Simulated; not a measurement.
`C=C[CH2][Al]([F])[F]` + HBr → `[F][Al]([F])[Br]` + propene at 298.15 K and 1 bar (ligand exchange at the Al–C bond).

Isolated molecules relaxed with PBE0-D4/def2-TZVP; ΔE leaves out vibrations. CCSD(T)/CBS is the MP2 limit (def2-TZVPP, def2-QZVPP) plus CCSD(T) − MP2 in def2-TZVPP, frozen cores. For Br outer-core shells are correlated without core-valence functions, which leaves a few kJ/mol of doubt a bond. Scalar relativity is left out up to krypton. One conformer a species, not always the lowest.

| species | CCSD(T)/CBS energy (Eh) | H − E (kJ/mol) | S (J/(mol·K)) |
| --- | --- | --- | --- |
| `C=C[CH2][Al]([F])[F]` | -558.91415 | 219.5 | 360.8 |
| HBr | -2573.91920 | 24.6 | 198.6 |
| `[F][Al]([F])[Br]` | -3015.14527 | 32.1 | 310.6 |
| `C=CC` | -117.74610 | 222.5 | 264.5 |

H − E and S are ideal-gas, rigid-rotor, harmonic terms from PBE0-D4/def2-TZVP, for one conformer and one mirror image of each species. 1 Eh = 2625.50 kJ/mol, R = 8.31446 J/(mol·K).

Q: By hand: ΔE, ΔH, ΔS and ΔG.

A: ΔE = (-3015.14527) + (-117.74610) − (-558.91415) − (-2573.91920) = -0.05802 Eh = -152.3 kJ/mol. Δ(H − E) = 32.1 + 222.5 − 219.5 − 24.6 = 10.5, so ΔH = -141.8 kJ/mol. ΔS = 310.6 + 264.5 − 360.8 − 198.6 = 15.7 J/(mol·K). ΔG = -141.8 − 298.15 × (15.7)/1000 = -146.5 kJ/mol.

Q: By hand: the equilibrium constant, and the temperature at which ΔG would vanish if ΔH and ΔS stayed fixed.

A: log₁₀ K = −ΔG/(RT ln 10) = 25.7. ΔH and −TΔS have one sign here, so there is no such temperature.

ΔH outweighs TΔS. A doubt of 5 kJ/mol in ΔE shifts log₁₀ K by 0.9 here. Other conformers and mirror images would add mixing entropy, several J/(mol·K) or more a flexible species. These are equilibria of isolated gas molecules and say nothing of rates. Largest T1 diagnostic: 0.012 (customary marks: 0.02 for closed shells, 0.045 for open ones).

Wall-clock times of runs on species here (2 to 11 atoms): PBE0-D4/def2-TZVPP single point (4 runs), 0.5 to 2.9 s each; MP2/def2-QZVPP single point (3 runs), 7.5 to 23 s each; CCSD(T)/def2-TZVPP single point (4 runs), 0.89 s to 3.5 min each; PBE0-D4/def2-TZVP vibrational analysis (4 runs), 3.5 s to 2.7 min each. They ran on 2 to 4 threads of AMD EPYC 7R13 or Arm Neoverse V2 (where recorded). Some hosts were shared, and the program was a development build.
